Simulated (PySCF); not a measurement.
Np⁸⁰⁺: ionisation energy

Np⁸⁰⁺ [Ne] 3s2 3p1 [3p1/2^1, M_J = 1/2] → Np⁸¹⁺ [Ne] 3s2, as a difference of total energies. Computed with PySCF 2.14 in an even-tempered Gaussian basis (17 s from 33 bohr⁻², ratio 2.4; 15 p from 43 bohr⁻², ratio 2.4; 4 d from 140 bohr⁻², ratio 2.6; 4 f from 210 bohr⁻², ratio 2.6), with the two-component X2C-1e Hamiltonian. Correlated levels: 1s2 frozen; the 50 highest virtual spinors dropped. "Screened" scales the spin-orbit matrix elements by Boettger's factors to mimic the two-electron term; Breit and QED terms are absent.

```tsv
method	ionisation energy (eV)
GHF (spin-free)	11117.6
GMP2 (spin-free)	11118.3
GHF (screened spin-orbit)	11945.7
GMP2 (screened spin-orbit)	11945.5
```

Breit and QED terms and the two-electron picture change are absent.

The spin-free rows lack the spin-orbit shift.

For comparison: 11930 ± 150 eV (theoretical estimate listed by NIST; NIST Atomic Spectra Database, ionization energies).
